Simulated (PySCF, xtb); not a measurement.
Al(Me)2(PH2) (C₂H₈AlP), SMILES [CH3][Al]([CH3])[PH2]. The values are those of a single conformer.

Harmonic wavenumbers (cm⁻¹) from GFN2-xTB (xtb) at its own minimum, in rising order: 48, 74, 77, 107, 110, 165, 382, 454, 459, 472, 527, 537, 593, 623, 686, 1126, 1297, 1304, 1446, 1452, 1454, 1457, 2177, 2248, 2906, 2906, 2918, 2920, 2930, 2934.

Task: What does PBE0-D3(BJ)/def2-SVP (PySCF) give at its own minimum? (An estimate is asked for; the answer gives what the named calculation found.)

Result: 20, 29, 114, 144, 155, 165, 380, 459, 553, 562, 597, 626, 672, 724, 743, 1083, 1207, 1208, 1416, 1417, 1421, 1426, 2400, 2418, 3038, 3039, 3128, 3131, 3154, 3157. Paired by order, the mean absolute difference is 89 cm⁻¹ and the zero-point energies are 52.6 and 55.2 kcal/mol.
